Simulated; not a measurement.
Two members of one family (SiC nanocrystals, H-capped), computed with an electronic-structure code in the gas phase. A negative affinity means that the extra electron isn't bound at that geometry and level; within about 0.2 eV of zero the sign isn't settled. Binding counts from free atoms in the multiplicity of their measured ground term, without zero-point energy. Sets without diffuse functions give affinities that are too small. A dash marks a value that wasn't run or was left out as unsound. The structures are stationary points that may keep the symmetry of their start. Remarks come from the PBE and PBE0 runs and from stability tests at other levels; not every state was tested. A HOMO above zero means that the electron is unbound at that level and held by the basis, or that self-interaction error raises the level; the energy of removing that electron tells which.

First: C9H24Si9, cut from wurtzite (singlet, charge 0, PBE-D4/def2-SVP geometry).

Cartesian coordinates in Å:
```
Si -1.2579 -2.7904 -2.1309
C -0.8377 -3.5818 -0.4496
C -0.8687 -0.9341 -2.0252
Si -1.9133 -0.1150 -0.6651
Si -0.1750 -2.2853 0.7652
C -1.4691 -0.9182 1.0147
C -1.5370 1.7455 -0.5678
Si -2.5941 2.5627 0.7819
Si -0.8451 0.4028 2.2282
C -2.1642 1.7455 2.4494
Si 0.9758 -0.6665 -1.6505
C 1.3763 -1.4613 0.0443
C 1.3711 1.1914 -1.5592
Si 0.3118 1.9949 -0.2018
Si 2.0739 -0.1543 1.2327
C 0.7230 1.1590 1.4715
Si 3.2168 1.4564 -1.1985
C 3.6186 0.6421 0.4762
H -2.7158 -2.9882 -2.4588
H -0.4418 -3.4209 -3.2304
H -1.7411 -4.0603 -0.0144
H -0.0783 -4.3820 -0.5813
H -1.1088 -0.4506 -2.9997
H -3.3806 -0.3242 -0.9541
H 0.1529 -2.9333 2.0891
H -2.3856 -1.3809 1.4438
H -1.7706 2.2085 -1.5528
H -4.0570 2.3798 0.4658
H -2.3073 4.0424 0.8290
H -0.5218 -0.2321 3.5596
H -3.0733 1.2941 2.9003
H -1.7924 2.5088 3.1650
H 1.8143 -1.3143 -2.7252
H 2.1513 -2.2467 -0.1035
H 1.1142 1.6588 -2.5362
H 0.6206 3.4701 -0.1192
H 2.4133 -0.7914 2.5591
H 1.1097 1.9328 2.1713
H 4.0453 0.8411 -2.2983
H 3.5211 2.9330 -1.1550
H 4.4027 -0.1347 0.3474
H 4.0234 1.3971 1.1829
```

```tsv
level	HOMO (eV)	LUMO (eV)	gap (eV)	vertical EA (eV)	binding per atom (eV)
PBE-D4/def2-SVP	-6.18	-0.61	5.58	–	4.15
PBE-D4/def2-TZVP	-6.24	-0.92	5.32	-0.52	4.14
r2SCAN-D4/def2-TZVP	-6.48	-0.60	5.88	–	4.11
PBE0-D4/def2-SVP	-7.35	0.18	7.53	–	4.13
PBE0-D4/def2-TZVP	-7.36	-0.12	7.23	-0.83	4.12
```

Remarks: HOMO above zero (-1 doublet).

Second: C10H28Si11, cut from wurtzite (singlet, charge 0, PBE-D4/def2-SVP geometry).

```xyz
49

Si    2.507   -2.821   -0.332
C     1.133   -2.082   -1.423
Si   -1.783   -2.601    0.745
C    -3.114   -1.907   -0.425
Si    0.891   -1.997    2.195
C     2.559   -1.843    1.302
C    -0.478   -1.261    1.094
Si    0.277   -0.637   -0.548
Si   -2.788   -0.079   -0.802
C    -1.102    0.104   -1.650
Si    2.950   -0.020    0.945
C     1.577    0.710   -0.153
Si    2.350    1.365   -1.765
Si   -0.712    1.914   -2.063
C     0.980    2.019   -2.911
Si   -1.346    0.199    1.966
C    -2.702    0.917    0.815
C    -0.060    1.539    2.333
Si    0.706    2.169    0.719
Si   -2.379    2.744    0.417
C    -0.677    2.859   -0.415
H     2.229   -4.274   -0.042
H     3.844   -2.722   -1.023
H     0.380   -2.861   -1.666
H     1.561   -1.727   -2.385
H    -1.123   -3.813    0.136
H    -2.402   -3.031    2.051
H    -3.124   -2.479   -1.378
H    -4.121   -2.021    0.030
H     0.595   -3.451    2.480
H     0.949   -1.289    3.528
H     3.357   -2.261    1.955
H    -3.880    0.472   -1.688
H    -1.124   -0.475   -2.601
H     4.283    0.088    0.242
H     3.071    0.748    2.240
H     3.128    0.264   -2.444
H     3.324    2.465   -1.426
H    -1.781    2.486   -2.963
H     0.951    1.430   -3.852
H     1.190    3.072   -3.197
H    -1.990   -0.301    3.236
H    -3.685    0.835    1.329
H     0.733    1.133    2.996
H    -0.539    2.381    2.875
H     1.718    3.256    0.986
H    -3.449    3.275   -0.506
H    -2.422    3.583    1.671
H    -0.460    3.928   -0.630
```

**Question.** What does the change do? Estimate second minus first.

**Answer.** 
| level | Δ HOMO (eV) | Δ LUMO (eV) | Δ gap (eV) | Δ vertical EA (eV) | Δ binding per atom (eV) |
| --- | --- | --- | --- | --- | --- |
| PBE-D4/def2-SVP | -0.05 | -0.11 | -0.06 | – | -0.04 |
| PBE-D4/def2-TZVP | -0.06 | -0.10 | -0.04 | 0.14 | -0.04 |
| r2SCAN-D4/def2-TZVP | -0.07 | -0.15 | -0.08 | – | -0.03 |
| PBE0-D4/def2-SVP | -0.04 | -0.12 | -0.07 | – | -0.04 |
| PBE0-D4/def2-TZVP | -0.05 | -0.10 | -0.04 | 0.13 | -0.03 |

Remarks: HOMO above zero (-1 doublet).

Wall times with 42 to 49 atoms in the input: PBE-D4/def2-SVP single point (2 runs), 8 to 10 s each; PBE0-D4/def2-SVP single point (2 runs), 8 to 11 s each; r2SCAN-D4/def2-TZVP single point (2 runs), 12 to 19 s each; PBE-D4/def2-TZVP single point (5 runs), 9.5 to 20 s each; PBE-D4/def2-SVP relaxation (2 runs), 17 to 22 s each; PBE0-D4/def2-TZVP single point (8 runs), 7 to 57 s each. They ran on one NVIDIA H100 GPU, with 2 threads of AMD EPYC 7R13. Launch command: `dft run in.yaml --threads 2 --pin off --events-out ev --progress --plain --max-ram 32768MiB --backend cuda --devices 0, --max-vram 18GiB`. This isn't a like-for-like benchmark. The hosts and some GPUs were shared with other jobs. The program was a development build.
